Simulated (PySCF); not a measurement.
PySCF job for C5H7O, SMILES O=C1C[CH]CC1, multiplicity 2, B3LYP/def2-TZVP. Coordinates come from a B3LYP-D3(BJ)/def2-SVP optimisation. The isomer is the one that the SMILES or the coordinates give; other isomers of the formula were not compared. The values are those of a single conformer.

```python
import numpy as np
from pyscf import gto, scf, dft, lo
from pyscf.data import radii
from pyscf.prop.polarizability import uks as pol

mol = gto.M(
    atom='''
    O     0.83915803    1.84902353    0.51266469
    C     0.38230204    0.78961847    0.16742718
    C     1.15049037   -0.53884427    0.11262476
    C     0.11447060   -1.56026588   -0.20499095
    C    -1.26985958   -0.97847009   -0.24387977
    C    -1.05699573    0.54508553   -0.29593294
    H     1.67680767   -0.69382042    1.07650751
    H     1.96002645   -0.45830566   -0.64149551
    H     0.31824460   -2.62863285   -0.29601392
    H    -1.84328575   -1.26045127    0.66439028
    H    -1.86496917   -1.35946087   -1.09229023
    H    -1.12426410    0.92575839   -1.33062981
    H    -1.75827015    1.13998169    0.30672457
    ''',
    basis='def2-TZVP',
    charge=0,
    spin=1,
    max_memory=1600,
    verbose=4,
)
mf = dft.UKS(mol, xc='b3lyp').density_fit(auxbasis='def2-universal-jkfit')
mf.grids.level = 3
mf.conv_tol = 1e-10
mf.max_cycle = 100
mf.kernel()
fine, coarse = mf.grids, dft.Grids(mol).set(level=1).build(with_non0tab=True)
for _ in range(3):  # follow internal instabilities
    mf.grids = coarse
    mo, _, stable, _ = mf.stability(return_status=True, nroots=4)
    mf.grids = fine
    if stable:
        break
    mf.kernel(mf.make_rdm1(mo, mf.mo_occ))
mf.analyze()

# [left out here: the lines that compute and print the populations, bond orders and multipoles]
```

Log of the run:

```
PySCF version 2.14.0

[INPUT] verbose = 4
[INPUT] num. atoms = 13
[INPUT] num. electrons = 45
[INPUT] charge = 0
[INPUT] spin (= nelec alpha-beta = 2S) = 1
[INPUT] symmetry False subgroup None
[INPUT] Mole.unit = angstrom
[INPUT] Symbol           X                Y                Z      unit          X                Y                Z       unit  Magmom
[INPUT]  1 O      0.839158030000   1.849023530000   0.512664690000 AA    1.585778851930   3.494148069577   0.968795857835 Bohr   0.0
[INPUT]  2 C      0.382302040000   0.789618470000   0.167427180000 AA    0.722446152463   1.492162651198   0.316391516008 Bohr   0.0
[INPUT]  3 C      1.150490370000  -0.538844270000   0.112624760000 AA    2.174111708250  -1.018268094091   0.212829951245 Bohr   0.0
[INPUT]  4 C      0.114470600000  -1.560265880000  -0.204990950000 AA    0.216318083315  -2.948475194703  -0.387376753514 Bohr   0.0
[INPUT]  5 C     -1.269859580000  -0.978470090000  -0.243879770000 AA   -2.399686822855  -1.849040491179  -0.460865972622 Bohr   0.0
[INPUT]  6 C     -1.056995730000   0.545085530000  -0.295932940000 AA   -1.997432444535   1.030062366163  -0.559232207837 Bohr   0.0
[INPUT]  7 H      1.676807670000  -0.693820420000   1.076507510000 AA    3.168707259870  -1.311130573431   2.034304364937 Bohr   0.0
[INPUT]  8 H      1.960026450000  -0.458305660000  -0.641495510000 AA    3.703913187404  -0.866072178738  -1.212250824038 Bohr   0.0
[INPUT]  9 H      0.318244600000  -2.628632850000  -0.296013920000 AA    0.601395134622  -4.967396168535  -0.559385237859 Bohr   0.0
[INPUT] 10 H     -1.843285750000  -1.260451270000   0.664390280000 AA   -3.483305236814  -2.381907693660   1.255515669023 Bohr   0.0
[INPUT] 11 H     -1.864969170000  -1.359460870000  -1.092290230000 AA   -3.524280962057  -2.569008721363  -2.064129383238 Bohr   0.0
[INPUT] 12 H     -1.124264100000   0.925758390000  -1.330629810000 AA   -2.124551240681   1.749429814618  -2.514525914082 Bohr   0.0
[...]
pop of  1 C 5s        0.00009 | 0.00008
pop of  1 C 2px       0.47983 | 0.47961
pop of  1 C 2py       0.44902 | 0.44824
pop of  1 C 2pz       0.37279 | 0.37193
pop of  1 C 3px       0.00325 | 0.00325
pop of  1 C 3py       0.00608 | 0.00608
pop of  1 C 3pz       0.00161 | 0.00160
pop of  1 C 4px       0.00016 | 0.00016
pop of  1 C 4py       0.00047 | 0.00047
pop of  1 C 4pz       0.00012 | 0.00011
pop of  1 C 3dxy      0.00137 | 0.00135
pop of  1 C 3dyz      0.00088 | 0.00091
pop of  1 C 3dz^2     0.00082 | 0.00078
pop of  1 C 3dxz      0.00071 | 0.00050
pop of  1 C 3dx2-y2    0.00156 | 0.00156
pop of  1 C 4dxy      0.00035 | 0.00034
pop of  1 C 4dyz      0.00015 | 0.00014
pop of  1 C 4dz^2     0.00007 | 0.00006
pop of  1 C 4dxz      0.00015 | 0.00009
pop of  1 C 4dx2-y2    0.00034 | 0.00034
pop of  1 C 4f-3      0.00016 | 0.00016
pop of  1 C 4f-2      0.00017 | 0.00016
pop of  1 C 4f-1      0.00028 | 0.00028
pop of  1 C 4f+0      0.00024 | 0.00024
pop of  1 C 4f+1      0.00013 | 0.00013
pop of  1 C 4f+2      0.00022 | 0.00019
pop of  1 C 4f+3      0.00049 | 0.00049
pop of  2 C 1s        0.99994 | 0.99994
pop of  2 C 2s        0.50485 | 0.51284
pop of  2 C 3s        0.00136 | 0.00130
pop of  2 C 4s        0.00061 | 0.00060
pop of  2 C 5s        0.00004 | 0.00004
pop of  2 C 2px       0.53017 | 0.54329
pop of  2 C 2py       0.50490 | 0.51711
pop of  2 C 2pz       0.55094 | 0.56629
pop of  2 C 3px       0.00196 | 0.00191
pop of  2 C 3py       0.00212 | 0.00208
pop of  2 C 3pz       0.00143 | 0.00083
pop of  2 C 4px       0.00026 | 0.00026
pop of  2 C 4py       0.00050 | 0.00050
pop of  2 C 4pz       0.00013 | 0.00012
pop of  2 C 3dxy      0.00087 | 0.00083
pop of  2 C 3dyz      0.00068 | 0.00015
pop of  2 C 3dz^2     0.00088 | 0.00071
pop of  2 C 3dxz      0.00083 | 0.00036
pop of  2 C 3dx2-y2    0.00026 | 0.00024
pop of  2 C 4dxy      0.00012 | 0.00013
pop of  2 C 4dyz      0.00009 | 0.00006
pop of  2 C 4dz^2     0.00012 | 0.00012
pop of  2 C 4dxz      0.00017 | 0.00015
pop of  2 C 4dx2-y2    0.00023 | 0.00023
pop of  2 C 4f-3      0.00005 | 0.00005
pop of  2 C 4f-2      0.00010 | 0.00009
pop of  2 C 4f-1      0.00003 | 0.00002
pop of  2 C 4f+0      0.00010 | 0.00009
pop of  2 C 4f+1      0.00049 | 0.00047
pop of  2 C 4f+2      0.00008 | 0.00004
pop of  2 C 4f+3      0.00032 | 0.00031
pop of  3 C 1s        0.99994 | 0.99995
pop of  3 C 2s        0.54221 | 0.49971
pop of  3 C 3s        0.00132 | 0.00143
pop of  3 C 4s        0.00009 | 0.00005
pop of  3 C 5s        0.00001 | 0.00002
pop of  3 C 2px       0.50898 | 0.47800
pop of  3 C 2py       0.55185 | 0.51707
pop of  3 C 2pz       0.91489 | 0.09460
pop of  3 C 3px       0.00189 | 0.00167
pop of  3 C 3py       0.00170 | 0.00156
pop of  3 C 3pz       0.01210 | 0.00055
pop of  3 C 4px       0.00023 | 0.00025
pop of  3 C 4py       0.00020 | 0.00021
pop of  3 C 4pz       0.00040 | 0.00003
pop of  3 C 3dxy      0.00070 | 0.00065
pop of  3 C 3dyz      0.00010 | 0.00015
pop of  3 C 3dz^2     0.00037 | 0.00137
pop of  3 C 3dxz      0.00014 | 0.00017
pop of  3 C 3dx2-y2    0.00045 | 0.00039
pop of  3 C 4dxy      0.00012 | 0.00013
pop of  3 C 4dyz      0.00006 | 0.00003
pop of  3 C 4dz^2     0.00007 | 0.00004
pop of  3 C 4dxz      0.00007 | 0.00006
pop of  3 C 4dx2-y2    0.00026 | 0.00027
pop of  3 C 4f-3      0.00031 | 0.00023
pop of  3 C 4f-2      0.00004 | 0.00004
pop of  3 C 4f-1      0.00015 | 0.00033
pop of  3 C 4f+0      0.00007 | 0.00007
pop of  3 C 4f+1      0.00006 | 0.00018
pop of  3 C 4f+2      0.00003 | 0.00003
pop of  3 C 4f+3      0.00013 | 0.00010
pop of  4 C 1s        0.99994 | 0.99994
pop of  4 C 2s        0.49894 | 0.50637
pop of  4 C 3s        0.00117 | 0.00111
pop of  4 C 4s        0.00025 | 0.00023
pop of  4 C 5s        0.00001 | 0.00001
pop of  4 C 2px       0.51652 | 0.53576
pop of  4 C 2py       0.50002 | 0.50678
pop of  4 C 2pz       0.54987 | 0.56375
pop of  4 C 3px       0.00147 | 0.00146
pop of  4 C 3py       0.00145 | 0.00136
pop of  4 C 3pz       0.00132 | 0.00082
pop of  4 C 4px       0.00023 | 0.00023
pop of  4 C 4py       0.00017 | 0.00017
pop of  4 C 4pz       0.00011 | 0.00009
pop of  4 C 3dxy      0.00030 | 0.00031
pop of  4 C 3dyz      0.00041 | 0.00023
pop of  4 C 3dz^2     0.00070 | 0.00074
pop of  4 C 3dxz      0.00131 | 0.00022
pop of  4 C 3dx2-y2    0.00058 | 0.00054
pop of  4 C 4dxy      0.00015 | 0.00015
pop of  4 C 4dyz      0.00015 | 0.00009
pop of  4 C 4dz^2     0.00008 | 0.00007
pop of  4 C 4dxz      0.00011 | 0.00012
pop of  4 C 4dx2-y2    0.00012 | 0.00011
pop of  4 C 4f-3      0.00029 | 0.00028
pop of  4 C 4f-2      0.00006 | 0.00002
pop of  4 C 4f-1      0.00014 | 0.00014
pop of  4 C 4f+0      0.00002 | 0.00002
pop of  4 C 4f+1      0.00048 | 0.00046
pop of  4 C 4f+2      0.00003 | 0.00002
pop of  4 C 4f+3      0.00002 | 0.00002
pop of  5 C 1s        0.99994 | 0.99994
pop of  5 C 2s        0.51370 | 0.51275
pop of  5 C 3s        0.00125 | 0.00124
pop of  5 C 4s        0.00060 | 0.00058
pop of  5 C 5s        0.00004 | 0.00004
pop of  5 C 2px       0.52770 | 0.52668
pop of  5 C 2py       0.51481 | 0.51281
pop of  5 C 2pz       0.55942 | 0.55883
pop of  5 C 3px       0.00172 | 0.00161
pop of  5 C 3py       0.00210 | 0.00208
pop of  5 C 3pz       0.00111 | 0.00111
pop of  5 C 4px       0.00040 | 0.00041
pop of  5 C 4py       0.00028 | 0.00028
pop of  5 C 4pz       0.00015 | 0.00015
pop of  5 C 3dxy      0.00029 | 0.00030
pop of  5 C 3dyz      0.00031 | 0.00032
pop of  5 C 3dz^2     0.00062 | 0.00062
pop of  5 C 3dxz      0.00060 | 0.00033
pop of  5 C 3dx2-y2    0.00081 | 0.00081
pop of  5 C 4dxy      0.00025 | 0.00025
pop of  5 C 4dyz      0.00017 | 0.00016
pop of  5 C 4dz^2     0.00012 | 0.00013
pop of  5 C 4dxz      0.00021 | 0.00012
pop of  5 C 4dx2-y2    0.00012 | 0.00011
pop of  5 C 4f-3      0.00021 | 0.00021
pop of  5 C 4f-2      0.00010 | 0.00006
pop of  5 C 4f-1      0.00023 | 0.00023
pop of  5 C 4f+0      0.00026 | 0.00026
pop of  5 C 4f+1      0.00004 | 0.00004
pop of  5 C 4f+2      0.00008 | 0.00008
pop of  5 C 4f+3      0.00017 | 0.00016
pop of  6 H 1s        0.45392 | 0.40604
pop of  6 H 2s        0.00259 | 0.00232
pop of  6 H 3s        0.00145 | 0.00127
pop of  6 H 2px       0.00011 | 0.00012
pop of  6 H 2py       0.00016 | 0.00003
pop of  6 H 2pz       0.00025 | 0.00022
pop of  7 H 1s        0.45083 | 0.40710
pop of  7 H 2s        0.00243 | 0.00222
pop of  7 H 3s        0.00142 | 0.00125
pop of  7 H 2px       0.00021 | 0.00022
pop of  7 H 2py       0.00012 | 0.00005
pop of  7 H 2pz       0.00019 | 0.00012
pop of  8 H 1s        0.42497 | 0.45196
pop of  8 H 2s        0.00228 | 0.00237
pop of  8 H 3s        0.00141 | 0.00127
pop of  8 H 2px       0.00005 | 0.00004
pop of  8 H 2py       0.00034 | 0.00042
pop of  8 H 2pz       0.00055 | 0.00001
pop of  9 H 1s        0.46815 | 0.41431
pop of  9 H 2s        0.00219 | 0.00183
pop of  9 H 3s        0.00139 | 0.00118
pop of  9 H 2px       0.00014 | 0.00016
pop of  9 H 2py       0.00017 | 0.00004
pop of  9 H 2pz       0.00027 | 0.00018
pop of  10 H 1s        0.45355 | 0.42516
pop of  10 H 2s        0.00208 | 0.00193
pop of  10 H 3s        0.00132 | 0.00121
pop of  10 H 2px       0.00012 | 0.00013
pop of  10 H 2py       0.00017 | 0.00006
pop of  10 H 2pz       0.00020 | 0.00018
pop of  11 H 1s        0.43029 | 0.43132
pop of  11 H 2s        0.00223 | 0.00221
pop of  11 H 3s        0.00126 | 0.00126
pop of  11 H 2px       0.00008 | 0.00007
pop of  11 H 2py       0.00009 | 0.00008
pop of  11 H 2pz       0.00028 | 0.00028
pop of  12 H 1s        0.43175 | 0.43233
pop of  12 H 2s        0.00257 | 0.00253
pop of  12 H 3s        0.00132 | 0.00132
pop of  12 H 2px       0.00015 | 0.00016
pop of  12 H 2py       0.00015 | 0.00013
pop of  12 H 2pz       0.00010 | 0.00010
In total            23.00000 | 22.00000
 [note: PySCF takes these on meta-Lowdin orbitals]
 ** Mulliken atomic charges   ( Nelec_alpha | Nelec_beta ) **
charge of  0O =     -0.41306  (     4.20474      4.20832 )
charge of  1C =      0.39426  (     2.80411      2.80163 )
charge of  2C =     -0.25584  (     3.10467      3.15117 )
charge of  3C =     -0.13829  (     3.53894      2.59935 )
charge of  4C =     -0.19802  (     3.07640      3.12163 )
charge of  5C =     -0.25052  (     3.12782      3.12270 )
charge of  6H =      0.13149  (     0.45850      0.41001 )
charge of  7H =      0.13384  (     0.45521      0.41096 )
charge of  8H =      0.11433  (     0.42960      0.45607 )
charge of  9H =      0.11000  (     0.47231      0.41769 )
charge of  10H =      0.11389  (     0.45743      0.42867 )
charge of  11H =      0.13054  (     0.43423      0.43523 )
charge of  12H =      0.12739  (     0.43605      0.43656 )
Dipole moment(X, Y, Z, Debye): -1.22349, -2.54209, -0.80987
Mulliken charges [-0.2677  0.1445 -0.1478 -0.1894 -0.1502 -0.1832  0.118   0.1184  0.1223
  0.1001  0.1047  0.1119  0.1184] spin [-3.40e-03  5.20e-03 -7.66e-02  9.89e-01 -7.55e-02  9.30e-03  5.19e-02
  4.85e-02 -3.93e-02  6.01e-02  3.14e-02 -8.00e-04  2.00e-04]
lowdin charges [ 0.1312 -0.3056 -0.2364 -0.1287 -0.2632 -0.2109  0.1548  0.1563  0.1212
  0.1432  0.1386  0.1548  0.1447] spin [-2.900e-03 -2.000e-04  6.850e-02  7.434e-01  6.380e-02  1.900e-03
  3.400e-02  3.160e-02  1.100e-03  3.880e-02  2.070e-02 -6.000e-04
 -2.000e-04]
meta_lowdin charges [-0.4131  0.3943 -0.2558 -0.1383 -0.198  -0.2505  0.1315  0.1338  0.1143
  0.11    0.1139  0.1305  0.1274] spin [-3.600e-03  2.500e-03 -4.650e-02  9.396e-01 -4.520e-02  5.100e-03
  4.850e-02  4.420e-02 -2.650e-02  5.460e-02  2.880e-02 -1.000e-03
 -5.000e-04]
bond order O1-C2: Mayer 2.166, Wiberg (Lowdin) 2.707
bond order O1-C3: Mayer -0.040, Wiberg (Lowdin) 0.166
bond order C2-C3: Mayer 0.951, Wiberg (Lowdin) 1.126
bond order C2-C4: Mayer 0.002, Wiberg (Lowdin) 0.172
bond order C3-C4: Mayer 1.014, Wiberg (Lowdin) 1.338
bond order C2-C5: Mayer -0.001, Wiberg (Lowdin) 0.150
bond order C3-C5: Mayer 0.015, Wiberg (Lowdin) 0.160
bond order C4-C5: Mayer 1.001, Wiberg (Lowdin) 1.312
bond order O1-C6: Mayer -0.039, Wiberg (Lowdin) 0.168
bond order C2-C6: Mayer 0.941, Wiberg (Lowdin) 1.142
bond order C3-C6: Mayer -0.086, Wiberg (Lowdin) 0.143
bond order C4-C6: Mayer 0.017, Wiberg (Lowdin) 0.166
bond order C5-C6: Mayer 0.977, Wiberg (Lowdin) 1.184
bond order C3-H7: Mayer 0.926, Wiberg (Lowdin) 0.824
bond order C3-H8: Mayer 0.927, Wiberg (Lowdin) 0.822
bond order C4-H9: Mayer 0.960, Wiberg (Lowdin) 0.891
bond order C5-H10: Mayer 0.931, Wiberg (Lowdin) 0.836
bond order C5-H11: Mayer 0.953, Wiberg (Lowdin) 0.849
bond order C6-H12: Mayer 0.937, Wiberg (Lowdin) 0.828
bond order C6-H13: Mayer 0.960, Wiberg (Lowdin) 0.849
dipole / D [-1.2235 -2.5421 -0.8099] traceless quadrupole (Buckingham) / D A [[ 3.299  -4.915  -1.013 ]
 [-4.915  -6.108  -3.1679]
 [-1.013  -3.1679  2.809 ]]
ESP charges [-0.5593  0.6757 -0.2709 -0.1363 -0.0763 -0.2294  0.1096  0.0978  0.0941
  0.0629  0.0591  0.0894  0.0836]
Isotropic polarizability 58.2527073683
Polarizability anisotropy 16.8804389001
 [note: both in bohr^3. This anisotropy is formed from the diagonal elements alone, so it depends on the axes; it leaves out xy = 1.87, xz = 3.71 and yz = 3.10, and the rotationally invariant anisotropy is larger]
```

The run converged.

Cost: around 11 core-minutes (rough).
